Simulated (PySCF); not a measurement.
Work out the structure from these simulated measurements.

Elements present: Ge, H and P. Monoisotopic mass: 261.8077 u.

| Property | Result |
| --- | --- |
| Rotational structure | rotational constants A, B, C: 0.960, 0.956, 0.524 GHz [PBE0-D3(BJ)/def2-SVP] |
| UV, first state | lowest singlet excitation: 5.64 eV (220 nm, f = 0.041) [TDDFT B3LYP/def2-SVPD] |
| 1H NMR | chemical shifts (computed TMS as zero) by class: 4.11 (9 H) ppm [GIAO CAM-B3LYP/pcSseg-2] |
| UV, strongest line | among the 10 lowest singlet transitions: S2/S3 at 5.69 eV (218 nm, f = 0.085 summed over these states) [TDDFT B3LYP/def2-SVPD] |
| Triplet | lowest triplet excitation (Tamm–Dancoff): 5.02 eV [TDA B3LYP/def2-SVPD] |
| XPS | P2p3/2 135.5, P1s 2149.0 eV [ΔSCF SCAN, pcX-2 on the ionised atom, pcseg-1 elsewhere, spin-free X2C, 2p3/2 from a spin–orbit splitting computed afterwards within the 2p shell] |

Gas-phase values; electronic properties from PySCF, density fitting. Levels stand in brackets. Isolated species at its PBE0-D3(BJ)/def2-SVP geometry, gas phase. The calculation (core ionisation apart) is non-relativistic and has no spin–orbit coupling, an omission that weighs most on germanium. NMR classes are plain means over equivalent atoms (diastereotopic ones count apart unless rotation or inversion swaps them), as if these changed places fast.

Question: Which formula fits the mass and the elements?

Answer: Ge3H9P (calculated 261.8077). No other formula that holds each of these elements comes within 0.0003 u with a fitting electron parity and a possible valence count.

Question: Give a SMILES that accounts for the data.

Answer: Numbering: `[GeH3:1][P:2]([GeH3:3])[GeH3:4]`. All hydrogens form one class (4.11 ppm): Ge–H hydrogen. The core levels belong to: P2p3/2 135.5 eV, three-coordinate phosphorus [P2]; P1s 2149.0 eV, three-coordinate phosphorus [P2]. No core level of Ge was computed. The optimised geometry has point group C3v and is an oblate symmetric top (the spread among constants that symmetry makes equal is optimisation noise). Structure: `[GeH3][P]([GeH3])[GeH3]` ((GeH3)3P). The assignments are read from this structure; whether some other isomer fits the data as well wasn't checked. NMR values of atoms bound to Ge lack the spin–orbit term that these neighbours bring.

Cost: 4 timed runs behind this (inputs of 13 atoms) needed 20 s to 4.9 min of wall time each, on one thread of Intel Xeon Platinum 8259CL. Of these: PBE0-D3(BJ)/def2-SVP geometry optimisation, 77 s; CAM-B3LYP/pcSseg-2 NMR shielding, 3.2 min; TDDFT B3LYP/def2-SVPD, 4.9 min. Each time covers all that its run computed. The hosts were shared with other jobs.
